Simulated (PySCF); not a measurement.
Worked example: chemical shift, span and skew from a shielding tensor

B(H)2(F)(AsH3) (AsBFH5), SMILES FB.[AsH3] (of its parts, which are bonded in the computed structure), neutral, multiplicity 1. Atoms are numbered in the order given.

```xyz
8

B      0.6655    -1.6818     0.0000
H      1.2348    -1.5445     1.0597
H      1.2348    -1.5445    -1.0597
F     -0.4984    -2.3450     0.0000
As    -0.0293     0.8397     0.0000
H     -0.7598     1.5626    -1.1244
H     -0.7598     1.5626     1.1244
H      1.1753     1.7696     0.0000
```
Charge 0, spin multiplicity 1.

The structure is a stationary point at B3LYP-D3(BJ)/def2-SVP.

GIAO shieldings from PBE0/pcSseg-1 in PySCF, non-relativistic, no solvent. The symmetric part of the tensor of F4 has the principal values 147.1, 199.2, 529.5 ppm. The same nucleus in CFCl3 has σ = 167.2 ppm at this level (PySCF, at its B3LYP-D3(BJ)/def2-TZVP geometry).

Work out the isotropic shielding, the ¹⁹F shift against CFCl3, the span and the skew.


σ(iso) = (σ11 + σ22 + σ33)/3 = 291.9 ppm. δ = σ(ref) − σ(iso) = 167.2 − (291.9) = -124.7 ppm.
Span Ω = σ33 − σ11 = 382.4 ppm. Skew κ = 3(σ(iso) − σ22)/Ω = 0.73. Tumbling in solution averages the tensor to δ; in a static solid the shielding alone would spread this spin-1/2 line over Ω.
